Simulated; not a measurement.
C₃H₁₂Cl₆In₃N₃⁻, that is (Cl2In-mu-NHMe)3 with one electron more. Total charge -1; doublet. Geometry PBE-D4/def2-SVP, that of the neutral singlet; atoms count from 1.

Cartesian coordinates in Å:
```
In -0.8239 0.6016 1.7304
Cl -1.5435 2.5828 0.6187
Cl -1.1363 0.2765 4.0605
N 1.3522 0.5759 1.3460
C 1.9507 1.9104 1.6183
In 1.9085 -0.2828 -0.6140
Cl 3.7724 0.9415 -1.4282
Cl 2.0085 -2.5989 -0.0639
N 0.2788 -0.0326 -2.0766
C 0.1259 1.3721 -2.5455
In -1.6215 -1.0342 -1.5159
Cl -3.4228 0.3027 -2.2824
Cl -1.4324 -3.2659 -2.2918
N -1.7963 -1.0870 0.6964
C -1.4881 -2.4076 1.3108
H 1.7457 -0.1102 2.0103
H 1.8630 2.1700 2.6941
H 1.4067 2.6814 1.0370
H 3.0195 1.9432 1.3220
H 0.5932 -0.6143 -2.8714
H -0.6172 1.4372 -3.3655
H 1.0971 1.7781 -2.8960
H -0.2438 2.0013 -1.7126
H -2.8020 -0.8867 0.8288
H -0.4174 -2.6454 1.1578
H -2.0784 -3.2153 0.8330
H -1.6988 -2.3938 2.3999
```

In the def2 sets In takes a core potential; there is no spin–orbit coupling. Single mean-field runs in def2-TZVP are fitted with def2-universal-jkfit.

Question: Estimate the Mulliken populations from the PBE0/def2-TZVP orbitals of the program.

Answer: 
```
atom  charge (e)  spin (α − β)
 In1        0.77          0.25
 Cl2       -0.45          0.03
 Cl3       -0.47          0.03
  N4       -0.54         -0.02
  C5       -0.33          0.02
 In6        0.76          0.26
 Cl7       -0.47          0.03
 Cl8       -0.45          0.03
  N9       -0.55         -0.02
 C10       -0.30          0.01
In11        0.83          0.22
Cl12       -0.46          0.03
Cl13       -0.46          0.03
 N14       -0.55         -0.02
 C15       -0.30          0.01
 H16        0.24          0.03
 H17        0.14          0.00
 H18        0.15          0.01
 H19        0.15          0.00
 H20        0.23          0.03
 H21        0.14          0.00
 H22        0.14          0.00
 H23        0.14          0.01
 H24        0.24          0.03
 H25        0.14          0.01
 H26        0.14          0.00
 H27        0.14          0.00
```
Mulliken values depend strongly on the basis.

Question: Where does the spin sit?

Answer: Summed by element: In 0.73, Cl 0.17, N -0.06, C 0.04, H 0.12, of 1 unpaired in all. Largest on single atoms: In6 0.26, In1 0.25, In11 0.22.

Question: And the Mayer bond orders between heavy atoms (over 0.3)?

Answer: In1–Cl2 0.80 (2.38 Å); In1–Cl3 0.83 (2.37 Å); In1–N4 0.49 (2.21 Å); In1–N14 0.50 (2.21 Å); N4–C5 0.98 (1.49 Å); N4–In6 0.48 (2.21 Å); In6–Cl7 0.81 (2.37 Å); In6–Cl8 0.81 (2.38 Å); In6–N9 0.49 (2.20 Å); N9–C10 0.97 (1.49 Å); N9–In11 0.48 (2.22 Å); In11–Cl12 0.83 (2.37 Å); In11–Cl13 0.83 (2.37 Å); In11–N14 0.48 (2.22 Å); N14–C15 0.97 (1.49 Å).
